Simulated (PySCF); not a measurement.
Dipole moment and polarisability across levels of theory

Compound: C₄H₅F₃.
Atom-mapped SMILES: `[CH2:1]=[CH:2][CH2:3][C:4]([F:5])([F:6])[F:7]` (hydrogens: H8, H9 on C1; H10 on C2; H11, H12 on C3)

PySCF, dipoles from the SCF density, polarisabilities from static response with core orbitals frozen. Geometry: PBE0-D3(BJ)/def2-SVP, one conformer, isolated molecule.

The anisotropy is √(½[(α1 − α2)² + (α2 − α3)² + (α3 − α1)²]).

| level | μ (D) | α (Å³) | anisotropy (Å³) |
| --- | --- | --- | --- |
| LDA/def2-SVPD | 2.194 | 8.14 | 3.14 |
| PBE/def2-SVPD | 2.123 | 8.08 | 3.13 |
| B3LYP/def2-SVPD | 2.268 | 7.84 | 3.04 |
| PBE0/def2-SVPD | 2.255 | 7.76 | 3.03 |
| BHandHLYP/def2-SVPD | 2.405 | 7.57 | 2.99 |
| CAM-B3LYP/def2-SVPD | 2.328 | 7.76 | 2.99 |
| wB97X-D/def2-SVPD | 2.274 | 7.75 | 2.96 |
| LC-wPBE/def2-SVPD | 2.299 | 7.62 | 2.93 |
| HF/def2-SVPD | 2.502 | 7.35 | 3.01 |
| PBE0/6-31G* | 1.930 | 6.20 | 3.54 |
| PBE0/def2-SVP | 2.065 | 6.31 | 3.36 |
| PBE0/6-31+G* | 2.272 | 7.36 | 3.11 |
| PBE0/aug-cc-pVDZ | 2.180 | 7.91 | 3.07 |
| PBE0/def2-TZVP | 2.147 | 7.38 | 3.24 |

The dipole runs from 1.93 D (PBE0/6-31G*) to 2.50 D (HF/def2-SVPD). No reference polarisability is at hand; against PBE0 in the largest diffuse basis at hand (aug-cc-pVDZ) the other PBE0 rows deviate by 6-31G* -22%, def2-SVP -20%, 6-31+G* -7%, def2-SVPD -2%, def2-TZVP -7%. In one basis (def2-SVPD) the functionals order the polarisability from HF (lowest) to LDA (highest), a spread of 11%. With PBE0 the polarisability is 6.63 Å³ without diffuse functions (mean of 6-31G*, def2-SVP and def2-TZVP) and 7.68 Å³ with them (mean of 6-31+G*, def2-SVPD and aug-cc-pVDZ).

Timing: 14 timed runs behind this (inputs of 12 atoms) needed 9.7 to 73 s of wall time each (median 39 s), on one thread of Arm Neoverse N1 or Arm Neoverse V2. For example: TDDFT PBE0/6-31G*, 9.7 s; TDDFT PBE0/6-31+G*, 32 s; TDDFT B3LYP/def2-SVPD, 35 s; TDDFT CAM-B3LYP/def2-SVPD, 46 s; TDDFT LC-wPBE/def2-SVPD, 51 s; TDDFT PBE0/def2-TZVP, 73 s. This isn't a like-for-like benchmark. The hosts were shared with other jobs, which can slow a run.
